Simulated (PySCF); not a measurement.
Spectrum to structure. Level of theory: TDDFT B3LYP/def2-SVPD, vertical, gas phase, core orbitals frozen in the response in PySCF. Geometries: PBE0-D3(BJ)/def2-SVP, one conformer each.

| state | λ (nm) | f |
| --- | --- | --- |
| S1 | 180.6 | 0.0003 |
| S2 | 173.5 | 0.055 |
| S3 | 166.8 | 0.035 |
| S4 | 160.0 | 0.029 |
| S5 | 159.1 | 0.096 |
| S6 | 158.2 | 0.074 |
| S7 | 157.2 | 0.076 |
| S8 | 153.8 | 0.119 |
| S9 | 153.2 | 0.016 |
| S10 | 151.8 | 0.0069 |

Triplets computed (Tamm–Dancoff): 6.61, 6.92, 7.11, 7.37 eV.

Question: Which structure fits?
A. `FC[SiH2]CC[SiH3]`
B. `C[C@H](F)C([SiH3])[SiH3]`
C. `C1CS[SiH2]S1`

Answer: A. Its S1 lies at 6.87 eV; the nearest of the others has S1 at 7.58 eV. S1 is HOMO→LUMO (99%). Löwdin shares by element: HOMO carbon 41% or more, silicon 27% (atoms not listed hold the other 32%); LUMO silicon 34%, carbon 20% or more (atoms not listed hold the other 46%). At the same level the other candidates give, for their lowest levels:
- `C1CS[SiH2]S1`: 244 nm (f 0.001); 243 nm (f 0.005); 226 nm (f 0.005); 224 nm (f 0.012); 196 nm (f 0.004); T1 4.76 eV; HOMO -6.91, LUMO -0.70 eV
- `C[C@H](F)C([SiH3])[SiH3]`: 164 nm (f 0.005); 158 nm (f 0.004); 154 nm (f 0.060); 153 nm (f 0.127); 150 nm (f 0.012); T1 7.29 eV; HOMO -8.49, LUMO -0.01 eV

The values belong to the conformer `[F:1][CH2:2][SiH2:3][CH2:4][CH2:5][SiH3:6]`: F1–C2–Si3–C4 -55°, C2–Si3–C4–C5 176°, Si3–C4–C5–Si6 -179°.

Cost: 3 timed runs behind this (TDDFT B3LYP/def2-SVPD; inputs of 11 to 17 atoms) took 30 s to 4.9 min of wall time each, on one thread of Arm Neoverse V2 (where recorded). Some hosts were shared with other jobs, which can slow a run.
